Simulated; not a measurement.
Values are calculated unless marked as measured or tabulated.
All-electron atom: Ra+ in [Rn] 7s1 (the NIST ground configuration).

Level of theory: scalar-relativistic Kohn-Sham, r2SCAN, spin-polarised, spherical densities, finite nucleus; open shells are filled with parallel spins first (spin-orbit coupling, left out, can overturn this in heavy ions); meta-GGA in the generalised Kohn-Sham scheme; Fermi nuclear charge, rms radius 5.7211 fm (a radial shooting solver on a logarithmic mesh with Libxc functionals).

Energy parts (hartree):
total: -24965.7510
kinetic: 28833.6941
electron-nucleus: -62745.4662
Hartree: 9382.6079
exchange-correlation: -436.5868

Orbitals (lengths in bohr, moments of r in powers of bohr):
1s up: occ. 1; eigenvalue (hartree) -3831.030; <1/r> 113.5; <r> 0.01457
1s down: occ. 1; eigenvalue (hartree) -3831.030; <1/r> 113.5; <r> 0.01457
2s up: occ. 1; eigenvalue (hartree) -705.5172; <1/r> 26.74; <r> 0.06119
2s down: occ. 1; eigenvalue (hartree) -705.5171; <1/r> 26.74; <r> 0.06119
2p up: occ. 3; eigenvalue (hartree) -594.6511; <1/r> 22.83; <r> 0.05640
2p down: occ. 3; eigenvalue (hartree) -594.6510; <1/r> 22.83; <r> 0.05640
3s up: occ. 1; eigenvalue (hartree) -175.6757; <1/r> 9.898; <r> 0.1577
3s down: occ. 1; eigenvalue (hartree) -175.6755; <1/r> 9.898; <r> 0.1577
3p up: occ. 3; eigenvalue (hartree) -144.4075; <1/r> 8.782; <r> 0.1610
3p down: occ. 3; eigenvalue (hartree) -144.4074; <1/r> 8.782; <r> 0.1610
3d up: occ. 5; eigenvalue (hartree) -115.2838; <1/r> 8.179; <r> 0.1463
3d down: occ. 5; eigenvalue (hartree) -115.2836; <1/r> 8.179; <r> 0.1463
4s up: occ. 1; eigenvalue (hartree) -43.56077; <1/r> 4.292; <r> 0.3438
4s down: occ. 1; eigenvalue (hartree) -43.56040; <1/r> 4.292; <r> 0.3438
4p up: occ. 3; eigenvalue (hartree) -33.28984; <1/r> 3.819; <r> 0.3683
4p down: occ. 3; eigenvalue (hartree) -33.28944; <1/r> 3.819; <r> 0.3683
4d up: occ. 5; eigenvalue (hartree) -22.24461; <1/r> 3.444; <r> 0.3841
4d down: occ. 5; eigenvalue (hartree) -22.24417; <1/r> 3.444; <r> 0.3841
4f up: occ. 7; eigenvalue (hartree) -10.32778; <1/r> 3.085; <r> 0.3878
4f down: occ. 7; eigenvalue (hartree) -10.32734; <1/r> 3.085; <r> 0.3878
5s up: occ. 1; eigenvalue (hartree) -9.26258; <1/r> 1.882; <r> 0.7337
5s down: occ. 1; eigenvalue (hartree) -9.26199; <1/r> 1.882; <r> 0.7337
5p up: occ. 3; eigenvalue (hartree) -6.20068; <1/r> 1.630; <r> 0.8264
5p down: occ. 3; eigenvalue (hartree) -6.19991; <1/r> 1.630; <r> 0.8263
5d up: occ. 5; eigenvalue (hartree) -2.80732; <1/r> 1.322; <r> 0.9960
5d down: occ. 5; eigenvalue (hartree) -2.80560; <1/r> 1.322; <r> 0.9957
6s up: occ. 1; eigenvalue (hartree) -1.52652; <1/r> 0.7758; <r> 1.683
6s down: occ. 1; eigenvalue (hartree) -1.52477; <1/r> 0.7746; <r> 1.685
6p up: occ. 3; eigenvalue (hartree) -0.83613; <1/r> 0.6139; <r> 2.091
6p down: occ. 3; eigenvalue (hartree) -0.83331; <1/r> 0.6178; <r> 2.071
7s up: occ. 1; eigenvalue (hartree) -0.29623; <1/r> 0.2890; <r> 4.316

The highest occupied level is 7s up at -8.061 eV. For comparison, the ionisation energy in NIST's Atomic Spectra Database is 10.147 eV (measured). In exact Kohn-Sham theory the highest level is minus the ionisation energy, but local and semilocal functionals leave it too shallow, through self-interaction and a potential that decays too fast; potentials with the right tail come closer. The density falls to 0.001 e/bohr^3 at r = 4.80 bohr. Spin moment in Bohr magnetons: 1. The electron density at the nucleus is 4.846e+06 e/bohr^3 (large components only).

The calculation behind this took 0.29 s (wall time) on one thread (processor not recorded).
